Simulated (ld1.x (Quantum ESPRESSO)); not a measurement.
# Wu–Cohen PAW dataset for fermium, scalar-relativistic all-electron reference.

```json
{
 "Element": "fermium (Fm)",
 "Generator": "ld1.x (Quantum ESPRESSO) 7.5",
 "Type": "PAW",
 "Functional": "Wu–Cohen",
 "Relativity": "scalar-relativistic",
 "Frozen core": "[Rn] 5f11",
 "Valence charge": "3",
 "Reference configuration": "6d1 7s0 7p0 (charge +2)",
 "Partial waves": "7s (bound, empty): rcut 2.90, rcutus 3.30 bohr; 7s channel at 1.2 Ry: rcut 2.90, rcutus 3.30 bohr; 7p (bound, empty): rcut 2.70, rcutus 3.65 bohr; 7p channel at 4.55 Ry: rcut 2.70, rcutus 3.65 bohr; 6d (bound): rcut 2.80, rcutus 3.35 bohr; 6d channel at 3.6 Ry: rcut 2.80, rcutus 3.35 bohr",
 "Local potential": "all-electron potential smoothed inside 3.55 bohr (lloc = -2)",
 "Core correction": "Bessel-smoothed model core inside 2.20 bohr",
 "Augmentation charge": "BESSEL, radius 2.55 bohr"
}
```

(1) Estimate the cutoffs (Ry, on a coarse ladder) from which the occupation-weighted sum of valence levels, in a spherical-Bessel basis at the reference potential, stays within 10 and 1 mRy of its value at 400 Ry.

(2) Does the potential have ghost states?

(3) Is the overlap operator S = 1 + Σ q|β⟩⟨β| positive definite (Bessel basis up to 400 Ry)?

Answers

(1) 8 Ry and 8 Ry.

(2) No extra level below or beside the all-electron valence levels (s, p, d, f tested).

(3) Yes: its lowest eigenvalue is 0.09 (p channel).

Test run stopped at test 1 of 7 (negative rho).

The run behind this took 1.2 s of wall time on one thread (processor not recorded).
